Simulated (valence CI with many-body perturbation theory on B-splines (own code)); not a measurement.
## Ds VI: electric-dipole lines

Computed by valence CI with perturbative core correlation (CI+MBPT): five valence electrons over a frozen Dirac-Fock core [Rn] 5f14, radial functions for each j: 7 s, 7 p, 8 d, 6 f, 4 g, 1 h, with the one-electron correlation potential Σ1 (screened to all orders), the two-electron term Σ2, the three-electron term Σ3, Breit, model QED; selected single and double excitations, second order for the rest, scaled by the run's own slope (own B-spline code, finite nucleus).

No measured levels were compared; by estimate terms of the open shell hold to 2 to 4 % of their energy, and close levels can change places; different configurations can be misplaced against each other by 1,000 to 8,000 cm⁻¹. Among the levels kept, up to 1800 cm⁻¹ of a level comes from second order outside the variational space, and about a tenth of that is noise between levels of different J, which matters for small intervals.

Lines 1 to 50 of 556 in falling wavelength, among levels below 211140 cm⁻¹, chosen from the strongest by gf and those to the six lowest levels. Wavelengths and rates use the calculated energies, so an error of 2000 cm⁻¹ moves a line at 155.9 nm by 3.1 % and its rate by three times that or more. Electric multipoles are in the length gauge, E1 and E2 with the static RPA response of the core. Weak lines are less certain than strong ones. Lines between different terms over intervals too small for the method are left out, as are lines whose strength nearly cancels. Where a level lies close to another of its J and parity, the split of strength between their lines is uncertain. The highest levels of a list are the least certain.

Levels are named by their leading jj configuration (3d3/2^4 stands for four electrons in 3d with j = 3/2), which in mixed levels can hold well under half, so a name can repeat and another be missing. Letters in brackets count levels of one name in rising energy.

```tsv
λ vac (nm)	Upper	Lower	A (s⁻¹)	log gf	Branch %
155.9	(6d3/2^2 6d5/2^2 7p1/2) J=9/2 [c]	(6d3/2 6d5/2^3 7s) J=7/2 [a]	3.27e+07	-0.92	1.3
151.0	(6d3/2 6d5/2^3 7p1/2) J=11/2 [b]	(6d3/2^2 6d5/2 7s^2) J=9/2	2.83e+07	-0.94	0.9
149.7	(6d3/2 6d5/2^3 7p1/2) J=9/2 [c]	(6d3/2^2 6d5/2 7s^2) J=7/2	3.15e+07	-0.98	1.2
146.7	(6d3/2^3 6d5/2 7p1/2) J=7/2 [a]	(6d3/2^3 6d5/2 7s) J=5/2 [b]	1.12e+08	-0.54	10.9
146.0	(6d3/2^2 6d5/2^2 7p1/2) J=9/2 [d]	(6d3/2 6d5/2^3 7s) J=7/2 [b]	5.84e+07	-0.73	2.0
145.7	(6d3/2^2 6d5/2^2 7p1/2) J=5/2 [b]	(6d3/2^2 6d5/2^2 7s) J=3/2 [c]	9.24e+07	-0.75	6.5
145.6	(6d3/2 6d5/2^3 7p1/2) J=11/2 [c]	(6d3/2 6d5/2^3 7s) J=9/2 [b]	4.20e+07	-0.80	1.1
145.3	(6d3/2^3 6d5/2 7p1/2) J=9/2	(6d3/2^2 6d5/2^3) J=7/2 [d]	4.99e+07	-0.80	6.2
143.9	(6d3/2^2 6d5/2^2 7p1/2) J=5/2 [d]	(6d3/2^2 6d5/2^2 7s) J=3/2 [d]	6.30e+07	-0.93	3.5
143.6	(6d3/2^2 6d5/2^2 7p1/2) J=7/2 [c]	(6d3/2^2 6d5/2^2 7s) J=5/2 [e]	7.44e+07	-0.73	3.2
143.0	(6d3/2^2 6d5/2^2 7p1/2) J=9/2 [b]	(6d3/2^2 6d5/2^2 7s) J=7/2 [c]	5.24e+07	-0.79	2.3
142.2	(6d3/2^2 6d5/2^2 7p1/2) J=9/2 [d]	(6d3/2^2 6d5/2^2 7s) J=7/2 [d]	8.07e+07	-0.61	2.8
141.8	(6d3/2^2 6d5/2 7s 7p1/2) J=9/2 [a]	(6d3/2^2 6d5/2 7s^2) J=9/2	9.75e+07	-0.53	3.8
139.6	(6d3/2^2 6d5/2^2 7p1/2) J=5/2 [f]	(6d3/2^3 7s^2) J=3/2	6.70e+07	-0.93	5.2
139.0	(6d3/2^2 6d5/2 7s 7p1/2) J=5/2 [c]	(6d3/2^2 6d5/2 7s^2) J=3/2	6.62e+07	-0.94	1.6
139.0	(6d3/2 6d5/2^3 7p1/2) J=5/2 [a]	(6d3/2 6d5/2^3 7s) J=5/2 [a]	6.83e+07	-0.93	2.2
138.9	(6d3/2^2 6d5/2 7s 7p1/2) J=9/2 [a]	(6d3/2^2 6d5/2 7s^2) J=7/2	8.17e+07	-0.63	3.1
138.5	(6d3/2 6d5/2^3 7p1/2) J=11/2 [a]	(6d3/2 6d5/2^3 7s) J=9/2 [a]	1.95e+08	-0.17	12.4
137.6	(6d3/2^2 6d5/2^2 7p1/2) J=13/2	(6d3/2^2 6d5/2^2 7s) J=11/2 [b]	2.37e+08	-0.03	17.8
137.6	(6d3/2 6d5/2^3 7p1/2) J=7/2 [c]	(6d3/2 6d5/2^3 7s) J=5/2 [c]	9.47e+07	-0.67	1.8
136.9	(6d3/2^2 6d5/2^2 7p1/2) J=5/2 [b]	(6d3/2^2 6d5/2^2 7s) J=5/2 [d]	8.46e+07	-0.85	5.9
136.6	(6d3/2 6d5/2^3 7p1/2) J=9/2 [a]	(6d3/2 6d5/2^3 7s) J=7/2 [b]	6.89e+07	-0.71	4.4
136.5	(6d3/2^3 6d5/2 7p1/2) J=5/2 [a]	(6d3/2^3 6d5/2 7s) J=3/2 [b]	7.88e+07	-0.88	8.7
136.1	(6d3/2^2 6d5/2^2 7p1/2) J=11/2 [a]	(6d3/2^2 6d5/2^2 7s) J=9/2 [b]	1.99e+08	-0.18	14.0
135.6	(6d3/2 6d5/2^3 7p1/2) J=11/2 [c]	(6d3/2^2 6d5/2 7s^2) J=9/2	1.12e+08	-0.43	3.0
135.4	(6d3/2^2 6d5/2^2 7p1/2) J=9/2 [a]	(6d3/2^2 6d5/2^2 7s) J=7/2 [a]	1.65e+08	-0.34	11.1
135.2	(6d3/2^2 6d5/2^2 7p1/2) J=5/2 [e]	(6d3/2^2 6d5/2^2 7s) J=5/2 [f]	9.86e+07	-0.79	2.5
134.9	(6d3/2^2 6d5/2^2 7p1/2) J=9/2 [c]	(6d3/2^2 6d5/2^2 7s) J=7/2 [c]	1.00e+08	-0.56	3.9
134.7	(6d3/2^2 6d5/2^2 7p1/2) J=5/2 [d]	(6d3/2^2 6d5/2^2 7s) J=7/2 [b]	6.99e+07	-0.94	3.8
134.4	(6d3/2^2 6d5/2^2 7p1/2) J=7/2 [c]	(6d3/2^2 6d5/2^2 7s) J=7/2 [b]	1.37e+08	-0.53	5.9
134.3	(6d3/2^2 6d5/2^2 7p1/2) J=5/2 [f]	(6d3/2^2 6d5/2^2 7s) J=5/2 [f]	7.13e+07	-0.94	5.5
134.0	(6d3/2^3 6d5/2 7p1/2) J=9/2	(6d3/2^2 6d5/2^3) J=7/2 [c]	8.70e+07	-0.63	10.8
133.9	(6d3/2^3 6d5/2 7p1/2) J=7/2 [b]	(6d3/2^3 6d5/2 7s) J=5/2 [b]	6.57e+07	-0.85	2.1
133.7	(6d3/2^3 6d5/2 7p3/2) J=7/2 [b]	(6d3/2 6d5/2^3 7s) J=5/2 [c]	5.52e+07	-0.93	0.6
133.6	(6d3/2 6d5/2^3 7p1/2) J=7/2 [a]	(6d3/2 6d5/2^3 7s) J=5/2 [a]	8.67e+07	-0.73	3.2
133.5	(6d3/2^2 6d5/2^2 7p1/2) J=5/2 [a]	(6d3/2^3 6d5/2 7s) J=7/2 [b]	1.19e+08	-0.72	8.8
133.5	(6d3/2^2 6d5/2^2 7p1/2) J=7/2 [b]	(6d3/2^2 6d5/2^2 7s) J=5/2 [c]	5.63e+07	-0.92	2.2
133.3	(6d3/2 6d5/2^3 7p1/2) J=9/2 [a]	(6d3/2^2 6d5/2^2 7s) J=7/2 [d]	1.01e+08	-0.57	6.4
133.2	(6d3/2^2 6d5/2 7s 7p1/2) J=7/2 [a]	(6d3/2^2 6d5/2^2 7s) J=9/2 [e]	6.58e+07	-0.85	5.1
133.2	(6d3/2^2 6d5/2^2 7p1/2) J=7/2 [e]	(6d3/2 6d5/2^3 7s) J=7/2 [a]	7.14e+07	-0.82	2.1
133.0	(6d3/2 6d5/2^3 7p1/2) J=5/2 [b]	(6d3/2 6d5/2^3 7s) J=3/2 [c]	7.37e+07	-0.93	2.9
132.8	(6d3/2 6d5/2^3 7p1/2) J=9/2 [b]	(6d3/2 6d5/2^3 7s) J=9/2 [a]	7.49e+07	-0.70	2.7
132.7	(6d3/2^2 6d5/2 7s 7p1/2) J=7/2 [c]	(6d3/2^2 6d5/2 7s^2) J=7/2	7.13e+07	-0.82	1.2
132.7	(6d3/2^2 6d5/2^2 7p1/2) J=9/2 [c]	(6d3/2^2 6d5/2^2 7s) J=9/2 [c]	1.03e+08	-0.56	4.0
132.4	(6d3/2 6d5/2^3 7p1/2) J=5/2 [b]	(6d3/2^2 6d5/2 7s^2) J=5/2 [a]	8.51e+07	-0.87	3.4
132.2	(6d3/2^3 6d5/2 7p3/2) J=1/2 [a]	(6d3/2 6d5/2^3 7s) J=1/2 [b]	2.07e+08	-0.96	5.0
131.8	(6d3/2^3 6d5/2 7p1/2) J=5/2 [b]	(6d3/2^3 6d5/2 7s) J=5/2 [b]	1.08e+08	-0.77	2.9
131.7	(6d3/2 6d5/2^3 7p1/2) J=7/2 [d]	(6d3/2 6d5/2^3 7s) J=5/2 [d]	9.23e+07	-0.72	2.4
131.2	(6d3/2^2 6d5/2^2 7p1/2) J=5/2 [e]	(6d3/2^2 6d5/2^2 7s) J=3/2 [d]	9.74e+07	-0.82	2.5
131.0	(6d3/2 6d5/2^3 7p1/2) J=7/2 [a]	(6d3/2^2 6d5/2^2 7s) J=7/2 [d]	7.97e+07	-0.78	2.9
```

Time and hardware: the calculation behind this took 16 min of wall time on one thread of Intel Xeon at 2.3 GHz. The host was shared with other jobs.
